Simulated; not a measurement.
Reactions of CH2BCl2InO (`[Cl][In]([Cl])[CH]1BO1`).

Calculated with an electronic-structure code (gas phase, PBE0-D4/def2-TZVP geometries, no zero-point term in ΔE). CCSD(T)/CBS adds triple-zeta CCSD(T) − MP2 to the extrapolated MP2 energy (def2 sets, frozen cores). This one scheme is used for every species. DFT in def2-TZVPP. Elements past krypton have def2 core potentials. For Ga, In outer-core shells are correlated without core-valence functions, which leaves a few kJ/mol of doubt a bond. Scalar relativity is left out up to krypton. One conformer a species, not always the lowest.

```json
{"reaction": "`[Cl][In]([Cl])[CH]1BO1` + `CN[SiH3]` → `C[NH][In]([Cl])[Cl]` + `[SiH3]C1BO1`", "CCSD(T)/CBS(def2) (eV)": "0.25"}
{"reaction": "`[Cl][In]([Cl])[CH]1BO1` + `N[SiH](F)Cl` → `[NH2][In]([Cl])[Cl]` + `F[Si@H](Cl)[C@H]1BO1`", "CCSD(T)/CBS(def2) (eV)": "0.47"}
{"reaction": "`[Cl][In]([Cl])[CH]1BO1` + CH₃OH → `C[O][In]([Cl])[Cl]` + `B1CO1`", "CCSD(T)/CBS(def2) (eV)": "-0.31"}
{"reaction": "`[Cl][In]([Cl])[CH]1BO1` + `[F][GaH2]` → `[F][In]([Cl])[Cl]` + `[GaH2][CH]1BO1`", "CCSD(T)/CBS(def2) (eV)": "?"}
{"reaction": "`[Cl][In]([Cl])[CH]1BO1` + CH₃SH → `C[S][In]([Cl])[Cl]` + `B1CO1`", "CCSD(T)/CBS(def2) (eV)": "?"}
{"reaction": "`[Cl][In]([Cl])[CH]1BO1` + propane → `C[CH2][In]([Cl])[Cl]` + `CC1BO1`", "CCSD(T)/CBS(def2) (eV)": "-0.17"}
{"reaction": "`[Cl][In]([Cl])[CH]1BO1` + `N=C=O` → `O=C=[N][In]([Cl])[Cl]` + `B1CO1`", "CCSD(T)/CBS(def2) (eV)": "-0.67"}
```

**Question.** Fill in the missing values. (Best estimate.)

**Answer.** The calculation gave: `[Cl][In]([Cl])[CH]1BO1` + `[F][GaH2]` → `[F][In]([Cl])[Cl]` + `[GaH2][CH]1BO1`: +0.48 eV; `[Cl][In]([Cl])[CH]1BO1` + CH₃SH → `C[S][In]([Cl])[Cl]` + `B1CO1`: -1.02 eV.

Largest T1 diagnostic: 0.018, for `N=C=O`.

Wall times of runs on species here (4 to 11 atoms): PBE0-D4/def2-TZVPP single point (20 runs), 0.35 to 12 s each on 2 to 4 threads; PBE0-D4/def2-TZVP vibrational analysis (19 runs), 7.5 s to 2.8 min each on 2 to 4 threads, plus one NVIDIA H100 GPU for one of the runs. They ran on various AMD EPYC, Arm Neoverse and Intel Xeon processors (where recorded). Some hosts and some GPUs were shared, so the times are rough. The program was a development build.
